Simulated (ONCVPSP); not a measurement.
**Building the ONCV potential for lutetium (Lu) (PBEsol, scalar-relativistic).**

| Quantity | Value |
| --- | --- |
| Element | lutetium |
| Generator | ONCVPSP 4.0.1 |
| Type | optimised norm-conserving Vanderbilt (ONCV) |
| Functional | PBEsol |
| Relativity | scalar-relativistic |
| Frozen core | [Kr] 4d10 |
| Valence charge | 25 |
| Reference configuration | 4f14 5s2 5p6 5d1 6s2 |
| Partial waves | 5s+6s: rc 0.60 bohr, ncon 4, nbas 9, qcut 22.9 1/bohr, 3 projectors, debl 4 Ha; 5p: rc 1.70 bohr, ncon 4, nbas 9, qcut 9.5 1/bohr, 2 projectors, debl 2.6 Ha; 5d: rc 2.60 bohr, ncon 4, nbas 9, qcut 6.1 1/bohr, 3 projectors, debl 3.9 Ha; 4f: rc 0.60 bohr, ncon 4, nbas 9, qcut 19.8 1/bohr, 2 projectors, debl 3.8 Ha |
| Local potential | polynomial inside 0.55 bohr (lpopt 5, dvloc0 6 Ha) |
| Core correction | Teter function, fcfact 3.25, rcfact 1.15 |

Question: Is a potential produced?

Answer: No. ONCVPSP 4.0.1 stopped with "ERROR pspot: first pseudo wave function has node, program will stop": the optimised pseudo-wave of the first projector has a node, so the radial equation cannot be inverted for a potential. It happened in the s channel.

Time and hardware: the ONCVPSP run behind this lasted 0.62 s of wall time on one thread (processor not recorded).
